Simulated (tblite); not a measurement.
Species: C3H8SSi.
Numbering: `[CH2:1]=[CH:2][CH2:3][SiH2:4][SH:5]` (hydrogens: H6, H7 on C1; H8 on C2; H9, H10 on C3; H11, H12 on Si4; H13 on S5)

Computed with GFN2-xTB (tblite), gas phase: L-BFGS steps from a force-field or distance-geometry start until the largest atomic force falls under 0.01 eV/Å.

Geometry at step 6:
```
atom  x, y, z in Å
C1     -1.3487    1.4889    0.7211
C2     -1.1357    0.3937    0.0192
C3     -0.3697   -0.7912    0.4967
Si4     1.2110   -1.1736   -0.4895
S5      2.6104    0.4394   -0.2189
H6     -0.9664    1.6074    1.7189
H7     -1.9258    2.3118    0.3372
H8     -1.5351    0.3120   -0.9787
H9     -1.0095   -1.6731    0.4261
H10    -0.1116   -0.6480    1.5464
H11     1.8607   -2.3668    0.0318
H12     0.9363   -1.3039   -1.9157
H13     1.7797    1.4040   -0.5910
```

Problem. What forces act on the atoms?

Solution. 
```
atom  Fx (eV/Å)  Fy (eV/Å)  Fz (eV/Å)
  C1     -0.021      0.110      0.049
  C2      0.069     -0.113     -0.053
  C3     -0.105     -0.009      0.088
 Si4      0.059      0.027     -0.049
  S5     -0.004     -0.031     -0.040
  H6      0.049     -0.004      0.101
  H7      0.013      0.028     -0.041
  H8     -0.071     -0.035     -0.174
  H9     -0.028      0.004      0.041
 H10     -0.012     -0.047      0.069
 H11      0.060      0.055      0.027
 H12     -0.017      0.029     -0.057
 H13      0.008     -0.015      0.039
```

The largest, 0.19 eV/Å, acts on H8; the rms over all components is 0.060 eV/Å. The forces sum to zero within rounding, as they must for an isolated molecule in no field.

Problem. Give the force on H8 in Eh/bohr and in nN.

Solution. 0.191 eV/Å ÷ 51.422 = 0.00372 Eh/bohr, and 0.191 eV/Å × 1.602 = 0.31 nN.

Problem. How far is this geometry from the end of the optimisation?

Solution. 0.037 eV above it, and 0.267 Å rms away after alignment. The bonds farthest from their final lengths, with half the difference of the two atoms' forces along the bond (positive lengthens):

```tsv
bond	now (Å)	final (Å)	force along bond (eV/Å)
C3–Si4	1.902	1.912	+0.10
Si4–S5	2.153	2.147	-0.04
C2–H8	1.078	1.083	+0.08
C1=C2	1.318	1.323	+0.13
C1–H6	1.075	1.079	+0.03
C3–H9	1.092	1.089	-0.03
```

The angle farthest from its final value is C2–C3–Si4, 114.9° against 110.9°.

What follows is the cost of the whole relaxation. On an Arm Neoverse N1 with one thread (shared host), this took 0.63 s wall.
